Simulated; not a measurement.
Cost and result up the ladder for In(NHMe2)H3 (C2H10InN) (14 atoms). Charge 0, multiplicity 1. Geometry: PBE-D4/def2-SVP.

Cartesian coordinates in Å:
```
In 0.8867 1.8708 -0.2627
N 0.1860 -0.3782 0.2753
C 0.1278 -1.2155 -0.9309
C -1.0718 -0.3685 1.0349
H 0.9426 -0.7194 0.8841
H 1.1141 -1.2136 -1.4329
H -0.6137 -0.7873 -1.6346
H -0.1673 -2.2658 -0.7052
H -1.4036 -1.3928 1.3207
H -0.9494 0.2433 1.9491
H -1.8653 0.0971 0.4170
H 2.3806 1.4210 -1.0704
H 0.9551 2.4513 1.3943
H -0.5217 2.2577 -1.2385
```

The program on 4 threads of Arm Neoverse V1 on a shared host. Times are rough, and most runs start from the orbitals of an earlier one. ωB97M-V/def2-TZVP serves as the yardstick here, not as an exact answer. Differences are given only for rows in sets of like size (and for xTB, whose basis is part of the method), since another set adds its own error. Binding counts from free atoms at the same level (In doublet, N quartet, C triplet, H doublet; other spins of the atoms weren't run), without zero-point energy or a counterpoise term.

In the def2 sets In takes a core potential, while STO-3G treats all electrons; there is no spin–orbit coupling. LC-ωPBE has ω = 0.4 bohr⁻¹. Correlated methods freeze 7 core orbitals; core or outer-core shells of In are correlated, in sets that lack core-valence functions.

Correlated methods converge slowly with the basis.

| level | functions | binding energy per atom (eV) | difference from ωB97M-V/def2-TZVP (eV) |
| --- | --- | --- | --- |
| PBE-D4/def2-SVP | 118 | 3.35 | – |
| PBE0-D4/def2-SVP | 118 | 3.31 | – |
| PBE-D4/def2-TZVPD | 257 | 3.33 | 0.01 |
| CCSD(T)/def2-TZVP | 203 | 3.18 | -0.13 |
| B97M-V/def2-TZVPD | 257 | 3.31 | 0.00 |
| r2SCAN-D4/def2-TZVP | 203 | 3.29 | -0.02 |
| HF/STO-3G | 52 | 3.26 | – |
| PBE-D4/def2-TZVP | 203 | 3.33 | 0.01 |
| LC-ωPBE/def2-TZVP | 203 | 3.29 | -0.03 |
| PBE0-D4/def2-TZVPD | 257 | 3.29 | -0.02 |
| B97M-V/def2-TZVP | 203 | 3.31 | 0.00 |
| PBE0-D4/def2-TZVP (with forces) | 203 | 3.29 | -0.02 |
| ωB97M-V/def2-TZVP | 203 | 3.31 | 0.00 |

Problem. Estimate how long each takes.

Solution. HF/STO-3G 0.35 s; PBE-D4/def2-SVP 1.4 s; PBE0-D4/def2-SVP 1.6 s; PBE-D4/def2-TZVP 2.1 s; LC-ωPBE/def2-TZVP 2.7 s; PBE-D4/def2-TZVPD 3.4 s; PBE0-D4/def2-TZVP (with forces) 4.5 s; PBE0-D4/def2-TZVPD 4.5 s; r2SCAN-D4/def2-TZVP 4.6 s; ωB97M-V/def2-TZVP 10 s; B97M-V/def2-TZVP 11 s; B97M-V/def2-TZVPD 15 s; CCSD(T)/def2-TZVP 2 min. On shared hardware such times vary by a factor of up to 3.
